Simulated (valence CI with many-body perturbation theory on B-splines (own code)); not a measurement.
**Md79+: fill in the table**

Calculated by valence CI with perturbative core correlation (CI+MBPT): four valence electrons over a frozen Dirac-Fock core [Ar], a basis of 7 s, 7 p, 8 d, 6 f, 4 g, 1 h functions for each j, with the one-electron correlation potential Σ1, the two-electron term Σ2, the three-electron term Σ3, Breit, model QED; selected CI, second order for the rest, scaled by the run's own slope (own B-spline code, finite nucleus).

No measured spectrum was set against this ion. As an estimate, large intervals hold to a few tenths of a per cent, small ones and those within an open d or f shell to about a per cent. Excitations out of the core, of the other parity, are not computed and may begin above about 369 eV (a cautious bound); beyond it only levels of the ground parity were kept, without lifetimes. Only levels of the ground parity were solved; by the run's estimate the other parity begins above the list, which can be wrong where configurations are misplaced.

| Level | E (× 10³ cm⁻¹) |
| --- | --- |
| (3d3/2^4) J=0 | 0.00 |
| (3d3/2^3 3d5/2) J=1 | ? |
| (3d3/2^3 3d5/2) J=4 | 2540.6 |
| (3d3/2^3 3d5/2) J=2 | 2611.4 |
| (3d3/2^3 3d5/2) J=3 | ? |
| (3d3/2^2 3d5/2^2) J=2 [a] | 4931.6 |
| (3d3/2^2 3d5/2^2) J=0 [a] | ? |
| (3d3/2^2 3d5/2^2) J=4 [a] | ? |
| (3d3/2^2 3d5/2^2) J=3 [a] | 4998.1 |
| (3d3/2^2 3d5/2^2) J=5 | 5013.0 |
| (3d3/2^2 3d5/2^2) J=6 | ? |
| (3d3/2^2 3d5/2^2) J=1 | 5115.7 |
| (3d3/2^2 3d5/2^2) J=3 [b] | 5121.5 |
| (3d3/2^2 3d5/2^2) J=4 [b] | 5128.7 |
| (3d3/2^2 3d5/2^2) J=2 [b] | 5164.3 |
| (3d3/2^2 3d5/2^2) J=2 [c] | ? |
| (3d3/2^2 3d5/2^2) J=4 [c] | 5382.8 |
| (3d3/2^2 3d5/2^2) J=2 [d] | 5565.3 |
| (3d3/2^2 3d5/2^2) J=0 [b] | 5797.8 |

Levels are named by their leading jj configuration (3d3/2^4 stands for four electrons in 3d with j = 3/2), which in mixed levels can hold well under half, so a name can repeat and another be missing. Letters in brackets count levels of one name in rising energy.

The levels stand in rising order. What does the calculation give for the missing energies?

(3d3/2^3 3d5/2) J=1 2420.8; (3d3/2^3 3d5/2) J=3 2644.6; (3d3/2^2 3d5/2^2) J=0 [a] 4947.0; (3d3/2^2 3d5/2^2) J=4 [a] 4962.9; (3d3/2^2 3d5/2^2) J=6 5033.4; (3d3/2^2 3d5/2^2) J=2 [c] 5324.8.

The run behind this took 20 s of wall time on one thread of Intel Xeon at 2.3 GHz. The host was shared with other jobs.
